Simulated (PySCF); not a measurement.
# `C[C@@H]1CCC[AsH]C1`, C$_{6}$H$_{13}$As

Geometry (Å), atoms numbered from 1 in this order:
```xyz
20

C    -1.801   -0.592    0.548
C    -0.970   -0.181   -0.664
C     0.326   -0.991   -0.779
C     1.318   -0.788    0.364
C     1.921    0.609    0.375
As    0.585    2.048    0.627
C    -0.711    1.325   -0.685
H    -1.321   -0.282    1.475
H    -2.782   -0.123    0.506
H    -1.934   -1.672    0.571
H    -1.567   -0.420   -1.557
H     0.819   -0.725   -1.719
H     0.065   -2.052   -0.833
H     2.121   -1.524    0.255
H     0.827   -0.986    1.320
H     2.429    0.800   -0.578
H     2.680    0.682    1.160
H    -0.038    1.420    1.851
H    -1.660    1.859   -0.571
H    -0.314    1.604   -1.669
```

Computed, not measured: TDDFT CAM-B3LYP/def2-SVPD circular dichroism and optical rotation, one conformer, gas phase (PySCF 2.14.0). Geometry: GFN2-xTB.

The calculation is non-relativistic, which matters for the atoms heavier than Zn. States above about 7.9 eV (minus the energy of the highest occupied orbital) lie near or above the ionisation threshold and depend on the basis.

Stereocentres: C2 R.

(1) What is the specific rotation at 633, 589.3, 546, 436, 405, 365, 355 nm?

(2) And for the mirror image at 589.3 nm?

(3) What is the molar rotation [Φ] = [α]·M/100 of the geometry above at 589.3 nm?

Results:

(1) [α] in deg dm⁻¹ (g/mL)⁻¹:
```
λ (nm)  origin-invariant length gauge  modified velocity gauge  length gauge (centre of mass)  isotropic polarisability (au)
   633                          +17.3                    +16.7                          +17.1                          100.7
 589.3                          +20.2                    +19.5                          +19.9                          101.1
   546                          +23.8                    +23.0                          +23.4                          101.6
   436                          +39.3                    +38.3                          +38.6                          103.7
   405                          +46.5                    +45.5                          +45.6                          104.7
   365                          +59.1                    +58.2                          +57.9                          106.4
   355                          +63.0                    +62.3                          +61.8                          106.9
```

(2) -20.2 deg dm⁻¹ (g/mL)⁻¹ (origin-invariant length gauge): the same size and the opposite sign.

(3) With M = 160.09 g/mol, +32.3 deg cm² dmol⁻¹ (origin-invariant length gauge).

The first excitation lies at 6.27 eV (198 nm) with R = -1.5 × 10⁻⁴⁰ esu² cm² (velocity form).

Time and hardware: the PySCF run behind this (20 atoms in its input) took 2.3 min of wall time on one thread of Arm Neoverse V2, with a peak memory of 1.3 GiB. The host was shared with other jobs, which can slow a run.
